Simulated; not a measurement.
# Molecular dynamics of Cl$_{3}$HOSn

Input:

```yaml
crystal:
  periodic: [false, false, false]
  atoms:
    - { symbol: Sn, position_ang: [-0.021499, 0.000442, -0.023396] }
    - { symbol: O, position_ang: [0.025647, -0.009179, 1.964508] }
    - { symbol: H, position_ang: [-0.851004, -0.287348, 2.301999] }
    - { symbol: Cl, position_ang: [2.208402, 0.012131, -0.727097] }
    - { symbol: Cl, position_ang: [-1.122501, 1.908318, -0.843925] }
    - { symbol: Cl, position_ang: [-1.146145, -1.905763, -0.822489] }
basis:
  gaussian: { orbitals: def2-SVP }
hamiltonian:
  xc: pbe
md:
  timestep: 0.5
  n_steps: 100
  ensemble: nve
  temperature: 300.0
  initial_velocities: maxwell_boltzmann
  seed: 257594
  masses: [{ species: H, mass: 2.014 }]
```

Launched with:

```bash
$ dft run input.yaml --threads 2 --pin off --max-ram 3072MiB --backend cpu --events-out ev --progress --plain --runs-dir out
```

It starts from a relaxed structure.

Output, in part (one step line in 2, the closing report, with atoms numbered from 0):

```
md step     0: t =     0.00 fs  T =   300.0 K  F+E_penalty+E_count = -45435.50703421 eV  E_kin = 0.155112 eV  conserved = -45435.35192221 eV  (27 SCF iters)
md step     2: t =     1.00 fs  T =   293.9 K  F+E_penalty+E_count = -45435.50385200 eV  E_kin = 0.151973 eV  conserved = -45435.35187860 eV  (26 SCF iters)
md step     4: t =     2.00 fs  T =   280.1 K  F+E_penalty+E_count = -45435.49662044 eV  E_kin = 0.144821 eV  conserved = -45435.35179921 eV  (25 SCF iters)
md step     6: t =     3.00 fs  T =   267.5 K  F+E_penalty+E_count = -45435.49007237 eV  E_kin = 0.138324 eV  conserved = -45435.35174861 eV  (26 SCF iters)
md step     8: t =     4.00 fs  T =   262.1 K  F+E_penalty+E_count = -45435.48726454 eV  E_kin = 0.135503 eV  conserved = -45435.35176193 eV  (26 SCF iters)
md step    10: t =     5.00 fs  T =   262.2 K  F+E_penalty+E_count = -45435.48738647 eV  E_kin = 0.135558 eV  conserved = -45435.35182854 eV  (25 SCF iters)
md step    12: t =     6.00 fs  T =   260.2 K  F+E_penalty+E_count = -45435.48644252 eV  E_kin = 0.134547 eV  conserved = -45435.35189584 eV  (26 SCF iters)
md step    14: t =     7.00 fs  T =   248.7 K  F+E_penalty+E_count = -45435.48050924 eV  E_kin = 0.128611 eV  conserved = -45435.35189833 eV  (26 SCF iters)
md step    16: t =     8.00 fs  T =   227.8 K  F+E_penalty+E_count = -45435.46960599 eV  E_kin = 0.117788 eV  conserved = -45435.35181816 eV  (26 SCF iters)
md step    18: t =     9.00 fs  T =   206.5 K  F+E_penalty+E_count = -45435.45851743 eV  E_kin = 0.106789 eV  conserved = -45435.35172850 eV  (26 SCF iters)
md step    20: t =    10.00 fs  T =   194.8 K  F+E_penalty+E_count = -45435.45243848 eV  E_kin = 0.100711 eV  conserved = -45435.35172746 eV  (28 SCF iters)
md step    22: t =    11.00 fs  T =   192.7 K  F+E_penalty+E_count = -45435.45145058 eV  E_kin = 0.099638 eV  conserved = -45435.35181252 eV  (26 SCF iters)
md step    24: t =    12.00 fs  T =   191.0 K  F+E_penalty+E_count = -45435.45064680 eV  E_kin = 0.098762 eV  conserved = -45435.35188458 eV  (26 SCF iters)
md step    26: t =    13.00 fs  T =   181.5 K  F+E_penalty+E_count = -45435.44572015 eV  E_kin = 0.093846 eV  conserved = -45435.35187409 eV  (26 SCF iters)
md step    28: t =    14.00 fs  T =   165.0 K  F+E_penalty+E_count = -45435.43712594 eV  E_kin = 0.085324 eV  conserved = -45435.35180201 eV  (26 SCF iters)
md step    30: t =    15.00 fs  T =   149.6 K  F+E_penalty+E_count = -45435.42907162 eV  E_kin = 0.077337 eV  conserved = -45435.35173418 eV  (23 SCF iters)
md step    32: t =    16.00 fs  T =   142.9 K  F+E_penalty+E_count = -45435.42562428 eV  E_kin = 0.073903 eV  conserved = -45435.35172163 eV  (23 SCF iters)
md step    34: t =    17.00 fs  T =   146.6 K  F+E_penalty+E_count = -45435.42755272 eV  E_kin = 0.075780 eV  conserved = -45435.35177272 eV  (26 SCF iters)
md step    36: t =    18.00 fs  T =   154.6 K  F+E_penalty+E_count = -45435.43177863 eV  E_kin = 0.079928 eV  conserved = -45435.35185077 eV  (26 SCF iters)
md step    38: t =    19.00 fs  T =   158.2 K  F+E_penalty+E_count = -45435.43366827 eV  E_kin = 0.081777 eV  conserved = -45435.35189096 eV  (26 SCF iters)
md step    40: t =    20.00 fs  T =   153.0 K  F+E_penalty+E_count = -45435.43096263 eV  E_kin = 0.079115 eV  conserved = -45435.35184800 eV  (26 SCF iters)
md step    42: t =    21.00 fs  T =   144.2 K  F+E_penalty+E_count = -45435.42628860 eV  E_kin = 0.074532 eV  conserved = -45435.35175689 eV  (26 SCF iters)
md step    44: t =    22.00 fs  T =   141.6 K  F+E_penalty+E_count = -45435.42493274 eV  E_kin = 0.073214 eV  conserved = -45435.35171834 eV  (25 SCF iters)
md step    46: t =    23.00 fs  T =   149.5 K  F+E_penalty+E_count = -45435.42908520 eV  E_kin = 0.077305 eV  conserved = -45435.35178067 eV  (26 SCF iters)
md step    48: t =    24.00 fs  T =   161.1 K  F+E_penalty+E_count = -45435.43516543 eV  E_kin = 0.083292 eV  conserved = -45435.35187388 eV  (26 SCF iters)
md step    50: t =    25.00 fs  T =   166.0 K  F+E_penalty+E_count = -45435.43771736 eV  E_kin = 0.085814 eV  conserved = -45435.35190333 eV  (26 SCF iters)
md step    52: t =    26.00 fs  T =   160.6 K  F+E_penalty+E_count = -45435.43488055 eV  E_kin = 0.083027 eV  conserved = -45435.35185329 eV  (26 SCF iters)
md step    54: t =    27.00 fs  T =   150.4 K  F+E_penalty+E_count = -45435.42951929 eV  E_kin = 0.077741 eV  conserved = -45435.35177794 eV  (26 SCF iters)
md step    56: t =    28.00 fs  T =   143.9 K  F+E_penalty+E_count = -45435.42612596 eV  E_kin = 0.074387 eV  conserved = -45435.35173894 eV  (26 SCF iters)
md step    58: t =    29.00 fs  T =   145.6 K  F+E_penalty+E_count = -45435.42706962 eV  E_kin = 0.075306 eV  conserved = -45435.35176386 eV  (27 SCF iters)
md step    60: t =    30.00 fs  T =   152.8 K  F+E_penalty+E_count = -45435.43083953 eV  E_kin = 0.079004 eV  conserved = -45435.35183599 eV  (27 SCF iters)
md step    62: t =    31.00 fs  T =   157.1 K  F+E_penalty+E_count = -45435.43311855 eV  E_kin = 0.081219 eV  conserved = -45435.35189996 eV  (27 SCF iters)
md step    64: t =    32.00 fs  T =   151.4 K  F+E_penalty+E_count = -45435.43019915 eV  E_kin = 0.078305 eV  conserved = -45435.35189407 eV  (27 SCF iters)
md step    66: t =    33.00 fs  T =   136.9 K  F+E_penalty+E_count = -45435.42259938 eV  E_kin = 0.070789 eV  conserved = -45435.35181063 eV  (26 SCF iters)
md step    68: t =    34.00 fs  T =   122.9 K  F+E_penalty+E_count = -45435.41529232 eV  E_kin = 0.063563 eV  conserved = -45435.35172886 eV  (26 SCF iters)
md step    70: t =    35.00 fs  T =   118.5 K  F+E_penalty+E_count = -45435.41302736 eV  E_kin = 0.061289 eV  conserved = -45435.35173843 eV  (23 SCF iters)
md step    72: t =    36.00 fs  T =   122.7 K  F+E_penalty+E_count = -45435.41527014 eV  E_kin = 0.063445 eV  conserved = -45435.35182473 eV  (26 SCF iters)
md step    74: t =    37.00 fs  T =   126.0 K  F+E_penalty+E_count = -45435.41701166 eV  E_kin = 0.065122 eV  conserved = -45435.35188924 eV  (25 SCF iters)
md step    76: t =    38.00 fs  T =   120.8 K  F+E_penalty+E_count = -45435.41435482 eV  E_kin = 0.062483 eV  conserved = -45435.35187187 eV  (26 SCF iters)
md step    78: t =    39.00 fs  T =   109.0 K  F+E_penalty+E_count = -45435.40815207 eV  E_kin = 0.056353 eV  conserved = -45435.35179913 eV  (26 SCF iters)
md step    80: t =    40.00 fs  T =    98.5 K  F+E_penalty+E_count = -45435.40266974 eV  E_kin = 0.050935 eV  conserved = -45435.35173474 eV  (22 SCF iters)
md step    82: t =    41.00 fs  T =    96.8 K  F+E_penalty+E_count = -45435.40176954 eV  E_kin = 0.050043 eV  conserved = -45435.35172610 eV  (21 SCF iters)
md step    84: t =    42.00 fs  T =   104.8 K  F+E_penalty+E_count = -45435.40597610 eV  E_kin = 0.054197 eV  conserved = -45435.35177897 eV  (27 SCF iters)
md step    86: t =    43.00 fs  T =   116.5 K  F+E_penalty+E_count = -45435.41210735 eV  E_kin = 0.060252 eV  conserved = -45435.35185562 eV  (26 SCF iters)
md step    88: t =    44.00 fs  T =   123.3 K  F+E_penalty+E_count = -45435.41564146 eV  E_kin = 0.063750 eV  conserved = -45435.35189172 eV  (27 SCF iters)
md step    90: t =    45.00 fs  T =   121.4 K  F+E_penalty+E_count = -45435.41459534 eV  E_kin = 0.062750 eV  conserved = -45435.35184513 eV  (26 SCF iters)
md step    92: t =    46.00 fs  T =   116.2 K  F+E_penalty+E_count = -45435.41183476 eV  E_kin = 0.060080 eV  conserved = -45435.35175491 eV  (26 SCF iters)
md step    94: t =    47.00 fs  T =   117.8 K  F+E_penalty+E_count = -45435.41260426 eV  E_kin = 0.060882 eV  conserved = -45435.35172225 eV  (26 SCF iters)
md step    96: t =    48.00 fs  T =   129.5 K  F+E_penalty+E_count = -45435.41875379 eV  E_kin = 0.066964 eV  conserved = -45435.35178998 eV  (26 SCF iters)
md step    98: t =    49.00 fs  T =   144.1 K  F+E_penalty+E_count = -45435.42637071 eV  E_kin = 0.074487 eV  conserved = -45435.35188334 eV  (25 SCF iters)
md step   100: t =    50.00 fs  T =   151.0 K  F+E_penalty+E_count = -45435.42996808 eV  E_kin = 0.078060 eV  conserved = -45435.35190855 eV  (27 SCF iters)
Total energy: -45435.43000464 eV, -1669.7212554298 hartree
Atom 0 at    -0.021701     0.057582    -0.017840 Å, force     0.154801    -0.578994    -0.785174 eV/Å
Atom 1 at     0.052789    -0.183064     1.925955 Å, force    -0.136614     0.248158     0.645714 eV/Å
Atom 2 at    -0.854913    -0.098568     2.289043 Å, force     0.095724    -0.023337     0.059262 eV/Å
Atom 3 at     2.219010    -0.115555    -0.715455 Å, force    -0.171150     0.219360     0.037621 eV/Å
Atom 4 at    -1.210545     1.905234    -0.862510 Å, force     0.118187     0.012398     0.110879 eV/Å
Atom 5 at    -1.080059    -1.898583    -0.816016 Å, force    -0.060948     0.122415    -0.068303 eV/Å
Dipole moment:    -0.270947     0.191764     0.237699 e Å
```

The run went to its last step. The conserved energy stayed within 0.035 meV per atom of its start (net change 0.0022 meV per atom), so the integration is sound. A run of 0.05 ps of so small a system gives no equilibrium averages.

The same pairs are bonded in the first frame and the last. Pairs count as bonded within 1.25 times the sum of covalent radii (0.12 Å more for H–H).

Last frame:

```xyz
6
Properties=species:S:1:pos:R:3
Sn -0.022 0.058 -0.018
O 0.053 -0.183 1.926
H -0.855 -0.099 2.289
Cl 2.219 -0.116 -0.716
Cl -1.210 1.905 -0.863
Cl -1.080 -1.899 -0.816
```

The run took 2.6 min on 2 threads of Intel(R) Xeon(R) Platinum 8375C CPU @ 2.90GHz (Ice Lake) (shared host), peak memory 0.16 GiB.
